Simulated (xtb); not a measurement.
xtb input (GFN2-xTB):

```bash
xtb mol.xyz --gfn 2 --sp --chrg -1 --uhf 0
```
mol.xyz:
```
5

B     -0.61983440     0.53918661    -0.87908408
H     -1.31278863     0.15274157    -1.78949853
O     -0.51638791     1.93167282    -0.84082765
H      0.05269730     2.13584912    -0.08487339
Se     0.24971667    -0.60111489     0.38224746
```

Output:

```
           -------------------------------------------------
          |                Calculation Setup                |
           -------------------------------------------------

           -------------------------------------------------
          |                 G F N 2 - x T B                 |
           -------------------------------------------------

        Reference                      10.1021/acs.jctc.8b01176
      * Hamiltonian:
        H0-scaling (s, p, d)           1.850000    2.230000    2.230000
        zeta-weighting                 0.500000
      * Dispersion:
        s8                             2.700000
        a1                             0.520000
        a2                             5.000000
        s9                             5.000000
      * Repulsion:
        kExp                           1.500000    1.000000
        rExp                           1.000000
      * Coulomb:
        alpha                          2.000000
        third order                    shell-resolved
        anisotropic                    true
        a3                             3.000000
        a5                             4.000000
        cn-shift                       1.200000
        cn-exp                         4.000000
        max-rad                        5.000000

          ...................................................
          :                      SETUP                      :
          :.................................................:
          :  # basis functions                  20          :
          :  # atomic orbitals                  19          :
          :  # shells                            9          :
          :  # electrons                        18          :
          :  max. iterations                   250          :
          :  Hamiltonian                  GFN2-xTB          :
          :  restarted?                      false          :
          :  GBSA solvation                  false          :
          :  PC potential                    false          :
          :  electronic temp.          300.0000000     K    :
          :  accuracy                    1.0000000          :
          :  -> integral cutoff          0.2500000E+02      :
          :  -> integral neglect         0.1000000E-07      :
          :  -> SCF convergence          0.1000000E-05 Eh   :
          :  -> wf. convergence          0.1000000E-03 e    :
          :  Broyden damping             0.4000000          :
          :  net charge                         -1          :
          :  unpaired electrons                  0          :
          ...................................................

 iter      E             dE          RMSdq      gap      omega  full diag
   1     -9.4553832 -0.945538E+01  0.118E+01    7.96       0.0  T
   2     -9.7679354 -0.312552E+00  0.943E+00    3.16       1.0  T
   3     -9.8464668 -0.785313E-01  0.529E+00    4.42       1.0  T
   4     -9.8221556  0.243111E-01  0.355E+00    3.58       1.0  T
   5     -9.8547255 -0.325699E-01  0.811E-01    4.56       1.0  T
   6     -9.8568367 -0.211114E-02  0.253E-01    4.37       1.0  T
   7     -9.8568049  0.317409E-04  0.116E-01    4.38       1.0  T
   8     -9.8568477 -0.427253E-04  0.342E-02    4.36       1.3  T
   9     -9.8568449  0.278771E-05  0.336E-02    4.35       1.3  T
  10     -9.8568481 -0.317609E-05  0.623E-03    4.36       7.2  T
  11     -9.8568481 -0.565157E-07  0.195E-03    4.36      23.0  T
  12     -9.8568481 -0.730941E-08  0.827E-04    4.36      54.1  T
  13     -9.8568481 -0.268032E-08  0.739E-05    4.36     605.5  T

   *** convergence criteria satisfied after 13 iterations ***

         #    Occupation            Energy/Eh            Energy/eV
      -------------------------------------------------------------
         1        2.0000           -0.5418000             -14.7431
       ...           ...                  ...                  ...
         3        2.0000           -0.4287233             -11.6662
         4        2.0000           -0.3690516             -10.0424
         5        2.0000           -0.3354809              -9.1289
         6        2.0000           -0.3159165              -8.5965
         7        2.0000           -0.2524893              -6.8706
         8        2.0000           -0.2158242              -5.8729
         9        2.0000           -0.2062938              -5.6135 (HOMO)
        10                         -0.0460178              -1.2522 (LUMO)
        11                          0.0965709               2.6278
        12                          0.1812867               4.9331
        13                          0.2056923               5.5972
        14                          0.2082987               5.6681
       ...                                ...                  ...
        19                          0.8427130              22.9314
      -------------------------------------------------------------
                  HL-Gap            0.1602760 Eh            4.3613 eV
             Fermi-level           -0.1261558 Eh           -3.4329 eV

 SCC (total)                   0 d,  0 h,  0 min,  0.002 sec
 SCC setup                      ...        0 min,  0.000 sec (  4.814%)
 Dispersion                     ...        0 min,  0.000 sec (  1.255%)
 classical contributions        ...        0 min,  0.000 sec (  0.762%)
 integral evaluation            ...        0 min,  0.000 sec ( 14.045%)
 iterations                     ...        0 min,  0.001 sec ( 57.394%)
 molecular gradient             ...        0 min,  0.000 sec ( 18.746%)
 printout                       ...        0 min,  0.000 sec (  2.643%)

         :::::::::::::::::::::::::::::::::::::::::::::::::::::
         ::                     SUMMARY                     ::
         :::::::::::::::::::::::::::::::::::::::::::::::::::::
         :: total energy              -9.815771335535 Eh    ::
         :: gradient norm              0.043845460816 Eh/a0 ::
         :: HOMO-LUMO gap              4.361333150874 eV    ::
         ::.................................................::
         :: SCC energy                -9.856847992798 Eh    ::
         :: -> isotropic ES            0.160793043434 Eh    ::
         :: -> anisotropic ES         -0.001645334534 Eh    ::
         :: -> anisotropic XC         -0.000906249203 Eh    ::
         :: -> dispersion             -0.002255948652 Eh    ::
         :: repulsion energy           0.041076657263 Eh    ::
         :: add. restraining           0.000000000000 Eh    ::
         :: total charge              -1.000000000000 e     ::
         :::::::::::::::::::::::::::::::::::::::::::::::::::::

           -------------------------------------------------
          |                Property Printout                |
           -------------------------------------------------

    * Orbital Energies and Occupations

         #    Occupation            Energy/Eh            Energy/eV
      -------------------------------------------------------------
         1        2.0000           -0.5418000             -14.7431
         2        2.0000           -0.5153626             -14.0237
         3        2.0000           -0.4287233             -11.6662
         4        2.0000           -0.3690516             -10.0424
         5        2.0000           -0.3354809              -9.1289
         6        2.0000           -0.3159165              -8.5965
         7        2.0000           -0.2524893              -6.8706
         8        2.0000           -0.2158242              -5.8729
         9        2.0000           -0.2062938              -5.6135 (HOMO)
        10                         -0.0460178              -1.2522 (LUMO)
        11                          0.0965709               2.6278
Note: The following floating-point exceptions are signalling: IEEE_DENORMAL
normal termination of xtb
        12                          0.1812867               4.9331
        13                          0.2056923               5.5972
        14                          0.2082987               5.6681
        15                          0.2928944               7.9701
        16                          0.3414562               9.2915
        17                          0.5042647              13.7217
        18                          0.5368249              14.6077
        19                          0.8427130              22.9314
      -------------------------------------------------------------
                  HL-Gap            0.1602760 Eh            4.3613 eV
             Fermi-level           -0.1261558 Eh           -3.4329 eV

     #   Z          covCN         q      C6AA      α(0)
     1   5 B        2.611     0.502    14.993     6.560
     2   1 H        0.923    -0.177     9.202     4.744
     3   8 O        1.593    -0.515    23.246     6.507
     4   1 H        0.805     0.298     0.728     1.341
     5  34 Se       0.904    -1.108   266.101    28.589

 Mol. C6AA /au·bohr⁶  :        826.879029
 Mol. C8AA /au·bohr⁸  :      38623.442276
 Mol. α(0) /au        :         47.740250

Wiberg/Mayer (AO) data.
largest (>0.10) Wiberg bond orders for each atom

 ---------------------------------------------------------------------------
     #   Z sym  total        # sym  WBO       # sym  WBO       # sym  WBO
 ---------------------------------------------------------------------------
     1   5 B    3.274 --     3 O    1.187     5 Se   1.128     2 H    0.952
     2   1 H    0.969 --     1 B    0.952
     3   8 O    2.115 --     1 B    1.187     4 H    0.893
     4   1 H    0.911 --     3 O    0.893
     5  34 Se   1.157 --     1 B    1.128
 ---------------------------------------------------------------------------

Topologies differ in total number of bonds
Writing topology from bond orders to xtbtopo.mol

molecular dipole:
                 x           y           z       tot (Debye)
 q only:       -0.140       1.041      -0.266
   full:       -0.372       1.505      -0.614       4.239
molecular quadrupole (traceless):
                xx          xy          yy          xz          yz          zz
 q only:        1.587       3.112      -1.115      -2.530       4.537      -0.472
  q+dip:        2.273       4.723      -1.713      -3.368       6.852      -0.560
   full:        2.411       4.225      -1.861      -3.695       6.219      -0.550

           -------------------------------------------------
          | TOTAL ENERGY               -9.815771335535 Eh   |
          | GRADIENT NORM               0.043845460816 Eh/α |
          | HOMO-LUMO GAP               4.361333150874 eV   |
           -------------------------------------------------

------------------------------------------------------------------------
------------------------------------------------------------------------
 total:
 SCF:
```
